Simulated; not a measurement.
Db IX, configuration [Rn] 5f11.

All-electron calculation, Dirac Kohn-Sham, PBEsol, spin-unpolarised, spherical densities, point nucleus; open shells fill j = l - 1/2 first. Program: a radial shooting solver on a logarithmic mesh with Libxc functionals.

Energy parts (eV):
| part | energy |
|---|---|
| total | -1082130.04 |
| kinetic | 1465941.97 |
| electron-nucleus | -2913430.94 |
| Hartree | 381806.39 |
| exchange-correlation | -16447.46 |

Orbitals (lengths in bohr, moments of r in powers of bohr; <r^-3> diverges for s and p1/2; r(max) is where P^2 peaks):
orbital  occ.  eigenvalue (eV)      <r^2>    r(max)  <r^-3>       <r^4>
1s1/2       2        -161888.2  0.0001743  0.006167       -   9.209e-08
2s1/2       2        -31996.65   0.002511   0.03896       -  0.00001159
2p1/2       2        -30950.91   0.001672   0.02652       -   6.334e-06
2p3/2       4        -23361.71   0.002826   0.03735   57740  0.00001577
3s1/2       2        -8496.052    0.01644    0.1113       -   0.0004142
3p1/2       2        -8027.867    0.01456    0.1021       -   0.0003429
3p3/2       4        -6219.391    0.02057    0.1233   15200   0.0006630
3d3/2       4        -5532.211    0.01517   0.09371    2741   0.0004050
3d5/2       6        -5200.527    0.01672   0.09905    1928   0.0004825
4s1/2       2        -2419.413    0.07444    0.2465       -    0.007928
4p1/2       2        -2202.161    0.07312    0.2416       -    0.007827
4p3/2       4        -1700.219    0.09806    0.2810    4313     0.01392
4d3/2       4        -1372.987    0.09432    0.2672   751.3     0.01356
4d5/2       6        -1287.082     0.1017    0.2777   511.0     0.01568
4f5/2       6        -856.1443    0.08952    0.2294   135.7     0.01370
4f7/2       8        -831.5935    0.09282    0.2339   124.4     0.01466
5s1/2       2        -673.6525     0.2957    0.4961       -      0.1216
5p1/2       2        -581.6440     0.3120    0.5043       -      0.1375
5p3/2       4        -444.6908     0.4163    0.5805    1172      0.2447
5d3/2       4        -313.4717     0.4840    0.6069   180.3      0.3449
5d5/2       6        -293.3037     0.5229    0.6295   120.3      0.4027
5f5/2       6        -142.5224     0.7923    0.7026   21.77       1.047
5f7/2       5        -138.7236     0.8258    0.7159   19.63       1.138
6s1/2       2        -196.1137      1.253     1.001       -       2.174
6p1/2       2        -164.7729      1.443     1.061       -       2.922
6p3/2       4        -136.0664      1.942     1.235   241.9       5.244
6d3/2       0         -97.0457      2.744     1.439   30.01       10.68
6d5/2       0         -93.6919      2.936     1.493   20.22       12.19
7s1/2       0         -84.8945      4.778     2.021       -       30.58

The highest occupied level is 6p3/2 at -136.07 eV. The density falls to 0.001 e/bohr^3 at r = 2.66 bohr. Summed over all electrons, <r^2> = 33.27 bohr^2, which gives a Langevin (diamagnetic) susceptibility term of -26.4 x 10^-6 cm^3/mol. For comparison, the ionisation energy in NIST's Atomic Spectra Database is 145 eV (theoretical). In exact Kohn-Sham theory the highest level is minus the ionisation energy, but local and semilocal functionals leave it too shallow, through self-interaction and a potential that decays too fast; potentials with the right tail come closer.

Beside tabulated values, note that spin-unpolarised runs miss the spin-polarisation part of the exchange energy of open shells.

Timing: the run behind this took 0.29 s of wall time on one thread (processor not recorded).
